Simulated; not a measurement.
The numbers below are computed, except where a source is named.
Species: the polonium ion Po43+. Configuration: [Kr] 4d4.75 5p0.25 (fractional occupations, a model configuration). Code: a radial shooting solver on a logarithmic mesh with Libxc functionals. Model: scalar-relativistic Kohn-Sham, HCTH/407, spin-polarised, spherical densities, finite nucleus; open shells are filled with parallel spins first (spin-orbit coupling, left out, can overturn this in heavy ions); Fermi nuclear charge, rms radius 5.5628 fm.

Normalised radial functions P(r) = r R(r), r in bohr:

```
   r/bohr * 4s up, o 4p up (the largest magnitude, 2.03, reaches the edge; | marks zero, & curves that meet)
0.0007715                             o  *
0.0009966                             o  *
 0.001287                             o   *
 0.001663                             o    *
 0.002148                             o    *
 0.002775                             |o    *
 0.003585                             |o     *
  0.00463                             |o     *
 0.005981                             | o     *
 0.007726                             |  o   *
 0.009981                             |   o *
  0.01289                             |   * o
  0.01665                             |*      o
  0.02151                          *  |         o
  0.02779                     *       |          o
   0.0359                  *          |           o
  0.04637                  *          |        o
   0.0599                      *      |   o
  0.07737                        o    | *
  0.09995                o            |           *
   0.1291             o               |                *
   0.1668                   o         |         *
   0.2154                     *       |     o
   0.2783     *                       |                    o
   0.3595  *                          |                          o
   0.4643           *                 |                  o
   0.5998                      *      |       o
   0.7748                            *| o
    1.001                             &
    1.293                             &
     1.67                             &
```

4s up: eigenvalue -2710.7 eV, 3 radial nodes at r = 0.0180, 0.0735, 0.195 bohr, <r> = 0.340 bohr, 90 % of the charge inside 0.482 bohr. 4p up: eigenvalue -2453.8 eV, 2 radial nodes at r = 0.0677, 0.198 bohr, <r> = 0.354 bohr, 90 % of the charge inside 0.505 bohr.

The run behind this took 0.25 s on one thread (processor not recorded).
